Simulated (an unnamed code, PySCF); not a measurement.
C₃H₁₀OSi₂, SMILES CC(=O)[SiH2]C[SiH3].

The structure is a stationary point at PBE0-D3(BJ)/def2-SVP. The structure was generated by enumeration, and PubChem lists no compound with its InChIKey, so it may never have been made. The values are those of a single conformer.

Vertical ionisation energy (IE) and electron affinity (EA) in eV. Rows of orbital energies are one-electron estimates. Where ΔSCF, EOM or ADC give a negative EA the extra electron is unbound and the value depends on the basis.

| level | IE | EA |
|---|---|---|
| −ε(HOMO), −ε(LUMO), ωB97X/def2-TZVP (PySCF) | 9.26 | -1.13 |
| −ε(HOMO), −ε(LUMO), PBE/def2-TZVP (PySCF) | 5.48 | 2.32 |
| ΔSCF, CAM-B3LYP/def2-SVPD (unnamed code), final states of multiplicity 2 and 2 | 9.09 | -0.60 |
| ΔSCF, PBE/def2-SVPD (unnamed code), final states of multiplicity 2 and 2 | 8.64 | -0.40 |

### Question
What vertical singlet–triplet gap does ΔSCF give with CAM-B3LYP/def2-SVPD (unnamed code) and with PBE/def2-SVPD (unnamed code)? (Estimate from the structure and the level; the computed values follow.)

### Answer
2.95 and 2.85 eV (triplet above singlet where positive).
